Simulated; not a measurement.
The numbers below are computed, except where a source is named.
Species: the holmium ion Ho+. Configuration: [Xe] 4f11 6s1 (the NIST ground configuration). Level of theory: scalar-relativistic Kohn-Sham, BLYP, spin-unpolarised, spherical densities, point nucleus (a radial shooting solver on a logarithmic mesh with Libxc functionals).

Radial electron density D(r) = 4 pi r^2 rho(r):

| r (bohr) | D(r) (e/bohr) |
|---|---|
| 0.003481 | 31.53 |
| 0.004717 | 45.36 |
| 0.006393 | 61.55 |
| 0.008734 | 77.69 |
| 0.01184 | 88.20 |
| 0.01604 | 89.37 |
| 0.02192 | 82.72 |
| 0.0297 | 80.26 |
| 0.04058 | 94.72 |
| 0.05499 | 116.3 |
| 0.07453 | 116.0 |
| 0.1018 | 94.45 |
| 0.138 | 96.06 |
| 0.187 | 106.5 |
| 0.2555 | 72.81 |
| 0.3463 | 47.86 |
| 0.4693 | 57.25 |
| 0.6411 | 43.50 |
| 0.8689 | 21.59 |
| 1.178 | 12.96 |
| 1.609 | 7.114 |
| 2.18 | 2.521 |
| 2.955 | 0.7799 |
| 4.037 | 0.3188 |
| 5.471 | 0.09454 |
| 7.414 | 0.01124 |
| 10.13 | 0.0003511 |

D(r) has 4 maxima, at r = 0.0142, 0.0640, 0.178, 0.485 bohr, and minima at 0.0274, 0.117, 0.346 bohr, inside which lie 1.93, 11.13, 29.56 electrons.

The calculation behind this took 0.16 s of wall time on one thread of Arm Neoverse V2. The host was shared, so the time is rough.
